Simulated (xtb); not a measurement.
C3H7, charge +1, singlet, geometry from GFN2-xTB (a state made from the parent by changing its charge); GFN2-xTB (xtb 6.7.1).

A correct input:

The xtb input:
```
$ xtb mol.xyz --gfn 2 --chrg 1 --uhf 0 --json

# file mol.xyz
10

C      1.24701992     0.22197963     0.19072894
C      0.03215475    -0.27921982    -0.35640899
C     -1.27506950     0.02159251     0.12017772
H      1.91425546    -0.61745011     0.44033137
H      1.12260656     0.88662236     1.04259355
H      1.83835994     0.70493350    -0.60250462
H      0.10928443    -0.94898519    -1.21132822
H     -1.81431902    -0.91369587     0.33603075
H     -1.89021454     0.40868774    -0.70680523
H     -1.30460378     0.69377365     0.97469641
```

It converges to -9.48762 Eh.

Edit:
```diff
-$ xtb mol.xyz --gfn 2 --chrg 1 --uhf 0 --json
+$ xtb mol.xyz --gfn 2 --chrg 1 --uhf 0 --optimise --json
```

Predict the outcome of the edited job.

An option is misspelt. The program ignores the option; the run is otherwise unchanged.

Edit:
```diff
 # file mol.xyz
-10
+9
```

What does the program do after this edit?

The first line of the XYZ file counts one atom too few. The program reads only nine atoms and drops the last H, so it computes C3H6+ instead of C3H7+. The run ends without an error, but with the result for this wrong molecule: -8.86643 Eh against -9.48762 Eh for the correct input (389.8 kcal/mol). Signs: gap 0.69 eV in place of 3.19 eV; gradient norm 0.064 Eh/bohr in place of 0.000 Eh/bohr.

Edit:
```diff
-H      0.10928443    -0.94898519    -1.21132822
+H     0.10928443   -0.94898519
```

Predict the outcome of the edited job.

The z coordinate of atom 7 was lost. The program stops before any SCF cycle: `-1- Error: Could not parse coordinates from xyz file`.

Edit:
```diff
 # file mol.xyz
-10
+11
```

What does the program do after this edit?

The first line of the XYZ file counts one atom too many. The program stops before any SCF cycle: `-1- Error: Atom number missmatch in xyz file`.
